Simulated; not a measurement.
Reactions of H5N2OSTa, SMILES `[NH2][Ta]([NH2])([OH])=[S]`.

Gas-phase electronic energies from the program, PBE0-D4/def2-TZVP geometries. CCSD(T)/CBS is the MP2 limit (def2-TZVPP, def2-QZVPP) plus CCSD(T) − MP2 in def2-TZVPP, frozen cores. def2 core potentials past Kr. For Ga, Mg, Ta outer-core shells are correlated without core-valence functions, which leaves a few kJ/mol of doubt a bond. Scalar relativity is left out up to krypton. Each species was taken in one conformer, which may not be the lowest.

Q: Order these by ΔE at CCSD(T)/CBS, lowest first. (An estimate is asked.)
A. `[NH2][Ta]([NH2])([OH])=[S]` + `OCNCO` → `[NH2][Ta]([OH])([OH])=[S]` + `NCNCO`
B. `[NH2][Ta]([NH2])([OH])=[S]` + gallium trichloride → `[NH2][Ta]([OH])(=[S])[Cl]` + `[NH2][Ga]([Cl])[Cl]`
C. `[NH2][Ta]([NH2])([OH])=[S]` + `[F][Mg][Cl]` → `[NH2][Ta]([OH])(=[S])[Cl]` + `[NH2][Mg][F]`
D. `[NH2][Ta]([NH2])([OH])=[S]` + `[O]=[Ta]([OH])([OH])[F]` → `[NH2][Ta]([OH])([OH])=[S]` + `[NH2][Ta](=[O])([OH])[F]`

A: A (-49.5 kJ/mol), B (-21.0 kJ/mol), D (-7.3 kJ/mol), C (+60.1 kJ/mol).

Largest T1 diagnostic: 0.020, for `[NH2][Ta]([OH])([OH])=[S]`.

Wall-clock times of runs on species here: PBE0-D4/def2-TZVP vibrational analysis (9 runs), 5.5 s to 2.6 min each. They ran on 2 to 4 threads of various AMD EPYC and Arm Neoverse processors (where recorded), plus one NVIDIA H100 GPU for 3 of the runs. Some shared hosts and GPUs; development build.
